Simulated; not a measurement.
`[SeH][SiH]1BC1` + `[CH3][Zn][F]` → `[F][Zn][CH2][SeH]` + `B1C[SiH2]1`  (formal exchange of groups at the Se–Si bond)

Computed with an electronic-structure code on PBE0-D4/def2-TZVP structures; ΔE is electronic, products minus reactants. CBS: MP2 limit from def2 TZ/QZ plus the TZ coupled-cluster correction, frozen cores. Functionals use def2-TZVPP. For Se outer-core shells are correlated without core-valence functions, which leaves a few kJ/mol of doubt a bond. Scalar relativity is left out up to krypton. Each species was taken in one conformer, which may not be the lowest.

CCSD(T)/CBS gives +127.9 kJ/mol.

Question: Another level gave +129.7 kJ/mol. Which?
A. r2SCAN/def2-TZVPP
B. ωB97X-V/def2-TZVPP
C. HF/def2-TZVPP
D. BLYP-D4/def2-TZVPP

Answer: D. BLYP-D4 129.7, ωB97X-V 122.8, HF/def2-TZVPP 117.1, r2SCAN 135.2 kJ/mol.

Largest T1 diagnostic among the species: 0.016.

From BLYP to BHLYP (50 % exact exchange), in def2-TZVPP and without D4, ΔE moves by −3.3 kJ/mol. In def2-TZVPP, CCSD(T) changes the Hartree–Fock value by +7.5 kJ/mol (the triples alone add +2.2 kJ/mol) and MP2 changes it by +13.6 kJ/mol.

CCSD(T)/CBS has its own doubt, a few kJ/mol and more with outer-core shells, so smaller differences from it don't rank the levels.

Wall times of runs on species here (6 to 9 atoms): BLYP-D4/def2-TZVPP single point (4 runs), 0.65 to 2.2 s each; CCSD(T)/def2-TZVPP single point (2 runs), 19 s to 1.8 min each. They ran on 2 to 4 threads of various Arm Neoverse and Intel Xeon processors (where recorded). Some hosts were shared, so the times are rough. The program was a development build.
